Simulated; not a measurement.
Values are calculated unless marked as measured or tabulated.
All-electron atom: the thorium ion Th+ in [Rn] 6d1 7s2.

Code: a radial shooting solver on a logarithmic mesh with Libxc functionals. Model: scalar-relativistic Kohn-Sham, LDA (Slater exchange, Perdew-Wang correlation), spin-polarised, spherical densities, finite nucleus; open shells are filled with parallel spins first (spin-orbit coupling, left out, can overturn this in heavy ions); Fermi nuclear charge, rms radius 5.7848 fm.

Energy parts (hartree):
| part | energy |
|---|---|
| total | -26419.9366 |
| kinetic | 30751.8620 |
| electron-nucleus | -66579.8755 |
| Hartree | 9847.8951 |
| exchange-correlation | -439.8182 |

Orbitals (lengths in bohr, moments of r in powers of bohr; r(max) is where P^2 peaks):
\begin{tabular}{lrrrrrr}
orbital & occ. & eigenvalue (hartree) & <r^2> & <r> & <1/r> & r(max) \\ \hline
1s down & 1 & -4036.390 & 0.0002789 & 0.01411 & 117.8 & 0.008461 \\
1s up & 1 & -4036.390 & 0.0002789 & 0.01411 & 117.8 & 0.008461 \\
2s up & 1 & -748.8667 & 0.004178 & 0.05927 & 27.76 & 0.05000 \\
2s down & 1 & -748.8661 & 0.004178 & 0.05927 & 27.76 & 0.05000 \\
2p up & 3 & -627.4787 & 0.003691 & 0.05488 & 23.48 & 0.04244 \\
2p down & 3 & -627.4782 & 0.003691 & 0.05488 & 23.48 & 0.04244 \\
3s up & 1 & -187.9020 & 0.02677 & 0.1529 & 10.25 & 0.1413 \\
3s down & 1 & -187.9017 & 0.02677 & 0.1529 & 10.25 & 0.1413 \\
3p up & 3 & -153.9910 & 0.02845 & 0.1566 & 9.041 & 0.1435 \\
3p down & 3 & -153.9907 & 0.02845 & 0.1566 & 9.041 & 0.1435 \\
3d up & 5 & -123.4061 & 0.02365 & 0.1422 & 8.412 & 0.1171 \\
3d down & 5 & -123.4057 & 0.02365 & 0.1422 & 8.412 & 0.1171 \\
4s up & 1 & -47.41707 & 0.1244 & 0.3321 & 4.468 & 0.3151 \\
4s down & 1 & -47.41653 & 0.1244 & 0.3321 & 4.468 & 0.3151 \\
4p up & 3 & -36.32019 & 0.1445 & 0.3567 & 3.952 & 0.3357 \\
4p down & 3 & -36.31964 & 0.1445 & 0.3567 & 3.952 & 0.3357 \\
4d up & 5 & -24.77140 & 0.1583 & 0.3709 & 3.569 & 0.3391 \\
4d down & 5 & -24.77077 & 0.1583 & 0.3709 & 3.569 & 0.3391 \\
4f up & 7 & -12.39780 & 0.1610 & 0.3703 & 3.221 & 0.2959 \\
4f down & 7 & -12.39713 & 0.1610 & 0.3702 & 3.221 & 0.2959 \\
5s up & 1 & -10.67771 & 0.5432 & 0.6972 & 1.998 & 0.6595 \\
5s down & 1 & -10.67602 & 0.5432 & 0.6972 & 1.998 & 0.6594 \\
5p up & 3 & -7.28191 & 0.6910 & 0.7847 & 1.727 & 0.7323 \\
5p down & 3 & -7.28024 & 0.6910 & 0.7847 & 1.727 & 0.7323 \\
5d up & 5 & -3.62206 & 0.9803 & 0.9291 & 1.421 & 0.8345 \\
5d down & 5 & -3.62017 & 0.9796 & 0.9288 & 1.421 & 0.8346 \\
6s up & 1 & -1.97166 & 2.613 & 1.530 & 0.8597 & 1.409 \\
6s down & 1 & -1.96378 & 2.601 & 1.527 & 0.8618 & 1.408 \\
6p up & 3 & -1.13737 & 3.896 & 1.863 & 0.6937 & 1.672 \\
6p down & 3 & -1.12459 & 3.874 & 1.858 & 0.6964 & 1.668 \\
7s up & 1 & -0.38400 & 15.07 & 3.678 & 0.3426 & 3.323 \\
7s down & 1 & -0.37096 & 15.43 & 3.720 & 0.3380 & 3.345 \\
6d up & 1 & -0.36370 & 9.245 & 2.839 & 0.4482 & 2.358 \\
6d down & 0 & -0.34712 & 9.415 & 2.860 & 0.4462 & 2.353 \\
\end{tabular}

The highest occupied level is 6d up at -9.897 eV. For comparison, the ionisation energy in NIST's Atomic Spectra Database is 12.1 eV (measured). In exact Kohn-Sham theory the highest level is minus the ionisation energy, but local and semilocal functionals leave it too shallow, through self-interaction and a potential that decays too fast; potentials with the right tail come closer. The spin density at the nucleus is -0.597 e/bohr^3 (1s -0.026, 2s -0.234, 3s -0.021, 4s 0.118, 5s -0.113, 6s -7.012, 7s 6.691). Summed over all electrons, <r^2> = 88.75 bohr^2, which gives a Langevin (diamagnetic) susceptibility term of -70.3 x 10^-6 cm^3/mol. The electron density at the nucleus is 5.703e+06 e/bohr^3 (large components only).

The run behind this took 0.4 s of wall time on one thread (processor not recorded).
